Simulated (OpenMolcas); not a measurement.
Pa4+: moving or changing the point charges

Pa4+ among 6 point charges of -2 e arranged as a trigonal antiprism (D3d), 2.53 Å from the ion, with a polar angle of 56.4° against the regular 54.74°.
```
   0.0000    2.1067    1.4009  -2.00
  -1.8245   -1.0534    1.4009  -2.00
   1.8245   -1.0534    1.4009  -2.00
   0.0000   -2.1067   -1.4009  -2.00
   1.8245    1.0534   -1.4009  -2.00
  -1.8245    1.0534   -1.4009  -2.00
```

```json
{
  "Program": "OpenMolcas",
  "Method": "CASSCF",
  "Basis": "ANO-RCC-VDZP [8s7p5d3f1g]",
  "Scalar Hamiltonian": "DKH2, point nucleus",
  "Active space": "1 electron in 7 orbitals (5f)",
  "State averaging": "2S+1 = 2 odd, 7 roots",
  "Spin-orbit coupling": "state interaction with AMFI integrals over the reference wave functions"
}
```

Runs around this geometry, states (labels of D3, the rotations of D3d). Energies in cm-1 above the lowest state or level, χT in cm3 K/mol.

```json
{"R (Å)": "2.53", "q (e)": "-1", "Ground state": "2A2", "First state of that spin": "2E 595.7", "First gap with spin-orbit (degeneracies)": "734.0 (2, 2)", "Width of lowest J": "889", "χT at 300 K": "0.511"}
{"R (Å)": "2.53", "q (e)": "-2", "Ground state": "2A2", "First state of that spin": "2E 1230", "First gap with spin-orbit (degeneracies)": "1462 (2, 2)", "Width of lowest J": "1787", "χT at 300 K": "0.345"}
{"R (Å)": "2.69", "q (e)": "-2", "Ground state": "2A2", "First state of that spin": "2E 908.3", "First gap with spin-orbit (degeneracies)": "1089 (2, 2)", "Width of lowest J": "1354", "χT at 300 K": "0.414"}
{"R (Å)": "2.9", "q (e)": "-2", "Ground state": "2A2", "First state of that spin": "2E 625.3", "First gap with spin-orbit (degeneracies)": "758.5 (2, 2)", "Width of lowest J": "969", "χT at 300 K": "0.510"}
```

Taking the width of the lowest J multiplet as R^-n, n = -ln(969 / 1787) / ln(2.9 / 2.53) = 4.5 between the shortest and longest distance.

Scaling the charges by -1 / -2 = 0.50 scales the width of the lowest J multiplet by 889 / 1787 = 0.50; with fixed orbitals a first-order splitting would follow the charge.

Point charges carry no covalency, so the field is a model and not that of real ligands. No measured value stands beside these numbers.

Cost: 4 timed runs behind this needed 2 to 3.8 s of wall time each, on one thread of Arm Neoverse V2 or Intel Xeon Platinum 8488C (Sapphire Rapids), where recorded. Launch command: `OMP_NUM_THREADS=1 MOLCAS_MEM=2252 MOLCAS_PROJECT=a pymolcas a.inp > a.log`. Some hosts were shared with other jobs, which can slow a run.
